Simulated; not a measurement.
A trace of molecular dynamics of C₃H₇BClFO (14 atoms, charge 0, multiplicity 1).

All numbers below come from UKS LDA/STO-3G.

```json
{"ensemble": "NVT, Nosé–Hoover chain", "set temperature": "1500 K", "thermostat": "time constant 100 fs, chain length 3 (defaults)", "seed": "968285"}
```

| time (fs) | T (K) | potential energy less start (eV) | conserved less start (meV/atom) |
| --- | --- | --- | --- |
| 0.0 | 1500 | 0.000 | 0.00 |
| 6.0 | 6265 | 8.243 | 1117.63 |
| 12.0 | 8423 | 10.737 | 1548.68 |
| 18.0 | 20808 | 19.759 | 3715.12 |
| 24.0 | 20592 | 18.633 | 3948.21 |
| 30.0 | 754919 | 32.911 | 114873.54 |
| 36.0 | 269574 | 38.960 | 114920.52 |
| 42.0 | 106101 | 39.055 | 114912.33 |
| 48.0 | 49437 | 39.129 | 114911.49 |
| 54.0 | 26176 | 39.096 | 114910.74 |
| 60.0 | 15213 | 39.004 | 114910.87 |
| 66.0 | 9504 | 38.869 | 114909.89 |
| 72.0 | 6218 | 38.864 | 114909.76 |
| 78.0 | 4275 | 38.809 | 114909.50 |
| 84.0 | 3071 | 38.720 | 114909.71 |
| 90.0 | 2339 | 38.522 | 114909.19 |
| 96.0 | 1830 | 38.374 | 114909.44 |
| 102.0 | 1544 | 38.111 | 114909.71 |
| 108.0 | 1453 | 37.653 | 114909.17 |
| 114.0 | 1453 | 37.103 | 114908.51 |
| 120.0 | 1364 | 36.740 | 114908.33 |

Q: Can this run be trusted? Judge the integration.

A: The conserved energy changed by up to 110000 meV per atom, so the integration failed: the time step of 3 fs is too long for the fastest motions that this run met, and the later frames carry no physical meaning.

Time of the run: 8.6 min on 1 thread of Arm Neoverse N1, on a shared host, peak memory 0.12 GiB.
